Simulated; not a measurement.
**Nudged elastic band run: Cl₂GeH₄S**

input.yaml

```yaml
crystal:
  periodic: [false, false, false]
  atoms:
    - { symbol: Ge, position_ang: [-0.103537, -0.319916, -0.013321] }
    - { symbol: Cl, position_ang: [0.219976, -0.765792, 2.071948] }
    - { symbol: H, position_ang: [1.228248, 0.058475, -0.653633] }
    - { symbol: Cl, position_ang: [-1.435972, 1.374289, -0.112462] }
    - { symbol: H, position_ang: [-0.845218, -1.513125, -0.62141] }
    - { symbol: S, position_ang: [1.949187, 2.622412, 1.317274] }
    - { symbol: H, position_ang: [1.6007, 1.717701, 2.257658] }
    - { symbol: H, position_ang: [0.656215, 2.918357, 1.061946] }
basis:
  gaussian: { orbitals: def2-SVP }
hamiltonian:
  xc: pbe0
  dispersion: d4
neb:
  order_check: false
  images: 9
  f_tol: 0.05
  max_iterations: 50
  final_atoms:
    - { symbol: Ge, position_ang: [-0.15800301, 0.62745599, -0.13248513] }
    - { symbol: Cl, position_ang: [1.60157863, -0.92883993, 2.65581003] }
    - { symbol: H, position_ang: [1.14045103, -0.08645991, -0.50704534] }
    - { symbol: Cl, position_ang: [-0.88086236, 1.6046421, -1.91793592] }
    - { symbol: H, position_ang: [-1.27446689, -0.25753279, 0.41959368] }
    - { symbol: S, position_ang: [0.23529493, 2.1727732, 1.43445179] }
    - { symbol: H, position_ang: [1.35056208, 2.63895553, 0.83146421] }
    - { symbol: H, position_ang: [1.25504459, 0.32140682, 2.52414667] }
  initial_path:
    images:
      - { positions_ang: [[-0.103537, -0.319916, -0.013321], [0.219976, -0.765792, 2.071948], [1.228248, 0.058475, -0.653633], [-1.435972, 1.374289, -0.112462], [-0.845218, -1.513125, -0.62141], [1.949187, 2.622412, 1.317274], [1.6007, 1.717701, 2.257658], [0.656215, 2.918357, 1.061946]] }
      - { positions_ang: [[-0.08460129, -0.25296066, -0.01291254], [0.21706149, -0.63901137, 2.16667167], [1.26302426, 0.07409232, -0.65118427], [-1.39200644, 1.45863677, -0.20016619], [-0.81706846, -1.46288757, -0.60615286], [1.73528762, 2.54678912, 1.22391053], [1.69139566, 1.77980981, 2.12235489], [0.65650616, 2.58793259, 1.26547876]] }
      - { positions_ang: [[-0.06566558, -0.18600533, -0.01250407], [0.21414698, -0.51223074, 2.26139533], [1.29780052, 0.08970964, -0.64873554], [-1.34804089, 1.54298453, -0.28787039], [-0.78891892, -1.41265014, -0.59089571], [1.52138824, 2.47116623, 1.13054707], [1.78209133, 1.84191863, 1.98705179], [0.65679731, 2.25750818, 1.46901152]] }
      - { positions_ang: [[-0.04672986, -0.11904999, -0.01209561], [0.21123246, -0.38545011, 2.356119], [1.33257678, 0.10532696, -0.64628681], [-1.30407533, 1.6273323, -0.37557458], [-0.76076938, -1.36241271, -0.57563857], [1.30748887, 2.39554335, 1.0371836], [1.87278699, 1.90402744, 1.85174868], [0.65708847, 1.92708377, 1.67254428]] }
      - { positions_ang: [[-0.02779415, -0.05209466, -0.01168714], [0.20831795, -0.25866948, 2.45084267], [1.36735304, 0.12094429, -0.64383808], [-1.26010977, 1.71168006, -0.46327878], [-0.73261984, -1.31217528, -0.56038143], [1.09358949, 2.31992046, 0.94382014], [1.96348266, 1.96613625, 1.71644558], [0.65737962, 1.59665936, 1.87607704]] }
      - { positions_ang: [[-0.00885844, 0.01486068, -0.01127868], [0.20540344, -0.13188886, 2.54556634], [1.40212931, 0.13656161, -0.64138935], [-1.21614422, 1.79602783, -0.55098297], [-0.7044703, -1.26193785, -0.54512429], [0.87969011, 2.24429758, 0.85045667], [2.05417832, 2.02824506, 1.58114247], [0.65767078, 1.26623496, 2.0796098]] }
      - { positions_ang: [[-0.03868735, 0.13737974, -0.03551997], [0.48463848, -0.29127907, 2.56761507], [1.34979365, 0.0919573, -0.61452055], [-1.14908785, 1.75775068, -0.82437356], [-0.81846962, -1.06105684, -0.35218069], [0.75081107, 2.2299927, 0.9672557], [1.91345507, 2.15038716, 1.43120682], [0.77714554, 1.07726933, 2.16851718]] }
      - { positions_ang: [[-0.06851627, 0.2598988, -0.05976126], [0.76387352, -0.45066929, 2.58966381], [1.29745799, 0.047353, -0.58765175], [-1.08203148, 1.71947354, -1.09776415], [-0.93246894, -0.86017583, -0.1592371], [0.62193204, 2.21568782, 1.08405472], [1.77273183, 2.27252925, 1.28127117], [0.8966203, 0.8883037, 2.25742455]] }
      - { positions_ang: [[-0.09834518, 0.38241787, -0.08400255], [1.04310856, -0.6100595, 2.61171255], [1.24512234, 0.0027487, -0.56078295], [-1.0149751, 1.68119639, -1.37115474], [-1.04646826, -0.65929482, 0.03370649], [0.493053, 2.20138295, 1.20085375], [1.63200858, 2.39467135, 1.13133552], [1.01609507, 0.69933807, 2.34633193]] }
      - { positions_ang: [[-0.12817409, 0.50493693, -0.10824384], [1.32234359, -0.76944972, 2.63376129], [1.19278668, -0.04185561, -0.53391414], [-0.94791873, 1.64291924, -1.64454533], [-1.16046757, -0.4584138, 0.22665009], [0.36417397, 2.18707807, 1.31765277], [1.49128533, 2.51681344, 0.98139987], [1.13556983, 0.51037244, 2.4352393]] }
      - { positions_ang: [[-0.15800301, 0.62745599, -0.13248513], [1.60157863, -0.92883993, 2.65581003], [1.14045103, -0.08645991, -0.50704534], [-0.88086236, 1.6046421, -1.91793592], [-1.27446689, -0.25753279, 0.41959368], [0.23529493, 2.1727732, 1.43445179], [1.35056208, 2.63895553, 0.83146421], [1.25504459, 0.32140682, 2.52414667]] }
```

Command:

```bash
$ dft run input.yaml --threads 2 --pin off --max-ram 3072MiB --backend cpu --events-out ev --progress --plain --runs-dir out
```

Output, in part (warnings, iteration lines, the closing report on the highest movable image, with atoms numbered from 0):

```
NEB end point (image 0): max|allowed force component| = 2.361e-2 eV/Å (the criterion of neb.relax_end_points is 1.000e-2)
NEB end point (image 10): max|allowed force component| = 2.098e-2 eV/Å (the criterion of neb.relax_end_points is 1.000e-2)
NEB iter   1: max|band force component| = 3.049e1 eV/Å  barrier→ = 6.4668 eV  barrier← = 6.2749 eV  Δτ_max = 0.2000 Å  (278 SCF iters)
NEB iter   2: max|band force component| = 8.133e0 eV/Å  barrier→ = 1.9681 eV  barrier← = 1.7761 eV  Δτ_max = 0.2000 Å  (263 SCF iters)
NEB iter   3: max|band force component| = 4.197e0 eV/Å  barrier→ = 1.4793 eV  barrier← = 1.2873 eV  Δτ_max = 0.2000 Å  (251 SCF iters)
NEB iter   4: max|band force component| = 1.179e0 eV/Å  barrier→ = 1.3609 eV  barrier← = 1.1689 eV  Δτ_max = 0.1993 Å  (251 SCF iters)
NEB iter   5: max|band force component| = 8.205e-1 eV/Å  barrier→ = 1.2384 eV  barrier← = 1.0464 eV  Δτ_max = 0.1964 Å  (249 SCF iters)
NEB iter   6: max|band force component| = 5.922e-1 eV/Å  barrier→ = 1.1986 eV  barrier← = 1.0066 eV  Δτ_max = 0.1978 Å  (245 SCF iters)
NEB iter   7: max|band force component| = 8.434e-1 eV/Å  barrier→ = 1.1249 eV  barrier← = 0.9330 eV  CI = image 6  Δτ_max = 0.2000 Å  (247 SCF iters)
NEB iter   8: max|band force component| = 1.606e0 eV/Å  barrier→ = 1.4122 eV  barrier← = 1.2203 eV  CI = image 6  Δτ_max = 0.1011 Å  (253 SCF iters)
NEB iter   9: max|band force component| = 3.315e-1 eV/Å  barrier→ = 1.3834 eV  barrier← = 1.1915 eV  CI = image 6  Δτ_max = 0.1079 Å  (250 SCF iters)
NEB iter  10: max|band force component| = 2.239e-1 eV/Å  barrier→ = 1.3523 eV  barrier← = 1.1604 eV  CI = image 6  Δτ_max = 0.2000 Å  (246 SCF iters)
NEB iter  11: max|band force component| = 3.102e-1 eV/Å  barrier→ = 1.2914 eV  barrier← = 1.0995 eV  CI = image 6  Δτ_max = 0.1009 Å  (246 SCF iters)
NEB iter  12: max|band force component| = 2.765e-1 eV/Å  barrier→ = 1.2573 eV  barrier← = 1.0654 eV  CI = image 6  Δτ_max = 0.1010 Å  (245 SCF iters)
NEB iter  13: max|band force component| = 2.651e-1 eV/Å  barrier→ = 1.2292 eV  barrier← = 1.0372 eV  CI = image 6  Δτ_max = 0.1010 Å  (245 SCF iters)
NEB iter  14: max|band force component| = 2.750e-1 eV/Å  barrier→ = 1.2004 eV  barrier← = 1.0084 eV  CI = image 6  Δτ_max = 0.0502 Å  (243 SCF iters)
NEB iter  15: max|band force component| = 2.436e-1 eV/Å  barrier→ = 1.1866 eV  barrier← = 0.9947 eV  CI = image 6  Δτ_max = 0.0501 Å  (239 SCF iters)
NEB iter  16: max|band force component| = 2.071e-1 eV/Å  barrier→ = 1.1730 eV  barrier← = 0.9810 eV  CI = image 6  Δτ_max = 0.0503 Å  (242 SCF iters)
NEB iter  17: max|band force component| = 1.730e-1 eV/Å  barrier→ = 1.1608 eV  barrier← = 0.9689 eV  CI = image 6  Δτ_max = 0.0502 Å  (241 SCF iters)
NEB iter  18: max|band force component| = 1.451e-1 eV/Å  barrier→ = 1.1504 eV  barrier← = 0.9585 eV  CI = image 6  Δτ_max = 0.1009 Å  (241 SCF iters)
NEB iter  19: max|band force component| = 1.222e-1 eV/Å  barrier→ = 1.1379 eV  barrier← = 0.9459 eV  CI = image 6  Δτ_max = 0.0995 Å  (245 SCF iters)
NEB iter  20: max|band force component| = 1.708e-1 eV/Å  barrier→ = 1.1369 eV  barrier← = 0.9450 eV  CI = image 6  Δτ_max = 0.0504 Å  (248 SCF iters)
NEB iter  21: max|band force component| = 1.545e-1 eV/Å  barrier→ = 1.1375 eV  barrier← = 0.9455 eV  CI = image 6  Δτ_max = 0.0498 Å  (246 SCF iters)
NEB iter  22: max|band force component| = 1.233e-1 eV/Å  barrier→ = 1.1371 eV  barrier← = 0.9451 eV  CI = image 6  Δτ_max = 0.0497 Å  (232 SCF iters)
NEB iter  23: max|band force component| = 1.027e-1 eV/Å  barrier→ = 1.1371 eV  barrier← = 0.9451 eV  CI = image 6  Δτ_max = 0.0498 Å  (218 SCF iters)
NEB iter  24: max|band force component| = 1.003e-1 eV/Å  barrier→ = 1.1370 eV  barrier← = 0.9450 eV  CI = image 6  Δτ_max = 0.0502 Å  (208 SCF iters)
NEB iter  25: max|band force component| = 1.141e-1 eV/Å  barrier→ = 1.1369 eV  barrier← = 0.9449 eV  CI = image 6  Δτ_max = 0.0499 Å  (215 SCF iters)
NEB iter  26: max|band force component| = 1.137e-1 eV/Å  barrier→ = 1.1369 eV  barrier← = 0.9449 eV  CI = image 6  Δτ_max = 0.0499 Å  (207 SCF iters)
NEB iter  27: max|band force component| = 1.083e-1 eV/Å  barrier→ = 1.1368 eV  barrier← = 0.9449 eV  CI = image 6  Δτ_max = 0.0499 Å  (213 SCF iters)
NEB iter  28: max|band force component| = 1.059e-1 eV/Å  barrier→ = 1.1368 eV  barrier← = 0.9449 eV  CI = image 6  Δτ_max = 0.0500 Å  (215 SCF iters)
NEB iter  29: max|band force component| = 8.779e-2 eV/Å  barrier→ = 1.1368 eV  barrier← = 0.9449 eV  CI = image 6  Δτ_max = 0.0499 Å  (214 SCF iters)
NEB iter  30: max|band force component| = 1.175e-1 eV/Å  barrier→ = 1.1368 eV  barrier← = 0.9449 eV  CI = image 6  Δτ_max = 0.0498 Å  (206 SCF iters)
NEB iter  31: max|band force component| = 8.292e-2 eV/Å  barrier→ = 1.1368 eV  barrier← = 0.9449 eV  CI = image 6  Δτ_max = 0.0990 Å  (200 SCF iters)
NEB iter  32: max|band force component| = 5.674e-2 eV/Å  barrier→ = 1.1368 eV  barrier← = 0.9449 eV  CI = image 6  Δτ_max = 0.1448 Å  (210 SCF iters)
NEB iter  33: max|band force component| = 5.285e-2 eV/Å  barrier→ = 1.1368 eV  barrier← = 0.9449 eV  CI = image 6  Δτ_max = 0.1101 Å  (204 SCF iters)
NEB iter  34: max|band force component| = 4.503e-2 eV/Å  barrier→ = 1.1368 eV  barrier← = 0.9449 eV  CI = image 6  Δτ_max = 0.0000 Å  (439 SCF iters)
Total energy: -92427.77752257 eV, -3396.6581741565 hartree
Atom 0 at     0.053894     0.240549     0.061213 Å, force    -0.000318    -0.000474     0.000057 eV/Å
Atom 1 at     0.966721    -0.819227     2.151618 Å, force     0.000062    -0.000338     0.000051 eV/Å
Atom 2 at     1.307080    -0.287661    -0.626875 Å, force    -0.000030     0.000258    -0.000056 eV/Å
Atom 3 at    -0.578889     1.681624    -1.525982 Å, force    -0.000025    -0.000132     0.000079 eV/Å
Atom 4 at    -1.270407    -0.464211     0.321219 Å, force     0.000269     0.000322    -0.000161 eV/Å
Atom 5 at     0.354192     2.132930     1.575392 Å, force     0.000137    -0.000073     0.000058 eV/Å
Atom 6 at     1.510345     2.530668     0.996187 Å, force     0.000059    -0.000060     0.000064 eV/Å
Atom 7 at     0.926663     1.077728     2.355229 Å, force    -0.000154     0.000497    -0.000092 eV/Å
Dipole moment:     0.205547     0.428973     0.141273 e Å
```

The run converged. Beside the main top the profile has a ripple of under 15 meV (maxima at images 3, 6), which may be a very shallow well or noise. A vibrational analysis at the climbing image gives one clearly imaginary mode, 268i cm⁻¹: a first-order saddle point. The orbitals stay closed-shell, which can raise the energy where a bond breaks towards radicals; this wasn't checked here.

Final band (atoms are numbered from 1 in the order of the input):

```json
{"image": "0", "path coordinate (Å)": "0.00", "energy (eV)": "0.00", "Ge1–Cl2 (Å)": "2.16", "S6–H8 (Å)": "1.35", "Ge1–S6 (Å)": "3.83"}
{"image": "1", "path coordinate (Å)": "1.33", "energy (eV)": "0.03", "Ge1–Cl2 (Å)": "2.16", "S6–H8 (Å)": "1.35", "Ge1–S6 (Å)": "3.83"}
{"image": "2", "path coordinate (Å)": "2.66", "energy (eV)": "0.09", "Ge1–Cl2 (Å)": "2.16", "S6–H8 (Å)": "1.35", "Ge1–S6 (Å)": "4.32"}
{"image": "3", "path coordinate (Å)": "3.98", "energy (eV)": "0.11", "Ge1–Cl2 (Å)": "2.16", "S6–H8 (Å)": "1.35", "Ge1–S6 (Å)": "4.81"}
{"image": "4", "path coordinate (Å)": "5.31", "energy (eV)": "0.10", "Ge1–Cl2 (Å)": "2.16", "S6–H8 (Å)": "1.35", "Ge1–S6 (Å)": "4.68"}
{"image": "5", "path coordinate (Å)": "6.64", "energy (eV)": "0.64", "Ge1–Cl2 (Å)": "2.20", "S6–H8 (Å)": "1.35", "Ge1–S6 (Å)": "3.55"}
{"image": "6", "path coordinate (Å)": "7.97", "energy (eV)": "1.14", "Ge1–Cl2 (Å)": "2.52", "S6–H8 (Å)": "1.43", "Ge1–S6 (Å)": "2.44"}
{"image": "7", "path coordinate (Å)": "8.36", "energy (eV)": "0.89", "Ge1–Cl2 (Å)": "2.73", "S6–H8 (Å)": "1.68", "Ge1–S6 (Å)": "2.36"}
{"image": "8", "path coordinate (Å)": "8.74", "energy (eV)": "0.43", "Ge1–Cl2 (Å)": "3.03", "S6–H8 (Å)": "1.97", "Ge1–S6 (Å)": "2.28"}
{"image": "9", "path coordinate (Å)": "9.13", "energy (eV)": "0.22", "Ge1–Cl2 (Å)": "3.36", "S6–H8 (Å)": "2.20", "Ge1–S6 (Å)": "2.25"}
{"image": "10", "path coordinate (Å)": "9.52", "energy (eV)": "0.19", "Ge1–Cl2 (Å)": "3.65", "S6–H8 (Å)": "2.38", "Ge1–S6 (Å)": "2.24"}
```

Run time: 19 min on 2 threads of Intel(R) Xeon(R) Platinum 8488C (Sapphire Rapids), with other jobs on the host, peak memory 0.3 GiB.
